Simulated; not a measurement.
Reaction (silylene formation by 1,1-elimination): `N[SiH2][CH2][GeH3]` → `[CH3][GeH3]` + `N[SiH]`

Calculated with an electronic-structure code (gas phase, PBE0-D4/def2-TZVP geometries, no zero-point term in ΔE). CCSD(T)/CBS adds triple-zeta CCSD(T) − MP2 to the extrapolated MP2 energy (def2 sets, frozen cores). This one scheme is used for every species. Functionals use def2-TZVPP. B3LYP here is the variant with VWN-RPA as its local correlation; programs differ in this. For Ge outer-core shells are correlated without core-valence functions, which leaves a few kJ/mol of doubt a bond. Scalar relativity is left out up to krypton. One conformer a species, not always the lowest.

```tsv
level	ΔE (eV)
r2SCAN	1.73
B3LYP	1.37
```

What does CCSD(T)/CBS give? (Estimate.)

Computed: +1.68 eV. The listed levels differ from it by 0.05, -0.31 eV.

Largest T1 diagnostic among the species: 0.015.

The D4 term adds +0.19 eV with B3LYP and +0.11 eV with PBE0; it sums over pairs of atoms, weighted by their polarisabilities, and B3LYP, whose exchange is more repulsive, gets the larger term. From PBE to PBE0 (25 % exact exchange), in def2-TZVPP and without D4, ΔE moves by +0.17 eV.

CCSD(T)/CBS has its own doubt, a few kJ/mol and more with outer-core shells, so smaller differences from it don't rank the levels.

Wall times of runs on species here (5 to 13 atoms): PBE0-D4/def2-TZVPP single point (3 runs), 0.96 to 3.4 s each on 2 to 4 threads; PBE0-D4/def2-TZVP vibrational analysis (2 runs), 22 to 84 s each on 2 threads. They ran on AMD EPYC 7R13 or Arm Neoverse V2 (where recorded). Some hosts were shared, so the times are rough. The program was a development build.
